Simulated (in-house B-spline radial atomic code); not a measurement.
Inner levels of actinium as electrons are removed. A shift is the extra binding of the orbital against the neutral atom ([Rn] 6d1 7s2). Computed with an all-electron radial atomic-structure program (B-spline basis): non-relativistic Hartree-Fock, average of the configuration, point nuclei.

This level leaves out relativity, spin-orbit splitting included, which matters for heavy ions.

| ion | configuration | shift of 1s (eV) | radius of 1s (bohr) | Σ<r²> (bohr²) | change of density at nucleus (bohr⁻³) |
| --- | --- | --- | --- | --- | --- |
| Ac76+ | [Ne] 3s2 3p1 | 6989.25 | 0.016984 | 0.12535 | 419.43 |
| Ac77+ | [Ne] 3s2 | 7221.73 | 0.016982 | 0.097791 | 660.47 |
| Ac78+ | [Ne] 3s1 | 7436.3 | 0.016981 | 0.067419 | -6194.05 |
| Ac79+ | [He] 2s2 2p6 | 7652.26 | 0.01698 | 0.037421 | -13153.6 |
| Ac80+ | [He] 2s2 2p5 | 8183.45 | 0.016972 | 0.032929 | -12526.3 |
| Ac81+ | [He] 2s2 2p4 | 8718.74 | 0.016964 | 0.028525 | -11892.6 |
| Ac82+ | [He] 2s2 2p3 | 9258.11 | 0.016956 | 0.024206 | -11252.5 |
| Ac83+ | [He] 2s2 2p2 | 9801.56 | 0.016948 | 0.01997 | -10606 |
| Ac84+ | [He] 2s2 2p1 | 10349.1 | 0.016939 | 0.015816 | -9953.09 |
| Ac85+ | [He] 2s2 | 10900.7 | 0.01693 | 0.011741 | -9293.74 |
| Ac86+ | [He] 2s1 | 11373.2 | 0.016929 | 0.0062177 | -35823.6 |
| Ac87+ | 1s2 | 11848.2 | 0.016925 | 0.00076431 | -62730 |
| Ac88+ | 1s1 | 13357.3 | 0.016854 | 0.00037874 | -283771 |

Time and hardware: 14 timed runs behind this needed 0.01 to 0.12 s of wall time each (median 0.03 s), on one thread (processor not recorded).
